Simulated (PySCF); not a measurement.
**Inner-shell spinors of the heavy atoms in Bromine Oxoborane (SMILES O=BBr)**

Numbering as in the mapped SMILES `[O:1]=[B:2][Br:3]`.

Calculated values (PySCF 2.14.0): core levels, PBE0/pcJ-2 (dyall-v3z on Br), no solvent, finite nuclei, PBE0-D3(BJ)/def2-SVP geometry.

Spinor energies are not binding energies: they lack relaxation and carry the functional's self-interaction error, while the splittings of deep shells compare well with spectra.

(1) List the spinor energies −ε of Br3 between 25 eV and 9 keV with their spin–orbit splittings (2c X2C, spin–orbit coupling included (SNSO)).

(2) What binding energies does ΔSCF with one localised hole give?

## Answers

(1) 
| shell | −ε (eV) | splitting (eV) |
| --- | --- | --- |
| 2s | 1755.7 |  |
| 2p1/2 | 1579.3 | 47.41 |
| 2p3/2 | 1531.9 |  |
| 3s | 248.67 |  |
| 3p1/2 | 186.96 | 6.95 |
| 3p3/2 | 180.01 |  |
| 3d3/2 | 73.03 | 1.09 |
| 3d5/2 | 71.95 |  |

(2) 
```json
{"atom": "Br3", "line": "3d5/2", "binding energy (eV)": "77.89", "−ε less binding energy (eV)": "-5.94", "partner line (eV)": "3d3/2 78.97"}
```

−ε falls short of the binding energy where the functional's self-interaction lifts the orbital by more than relaxation lowers the ion. The partner line adds the orbital splitting. Absolute values are off by a few eV, shifts between compounds are better.

Time and hardware: the PySCF run behind this (3 atoms in its input) took 26 s on one thread of Arm Neoverse V2, with a peak memory of 0.86 GiB. The host was shared, so the time is rough.
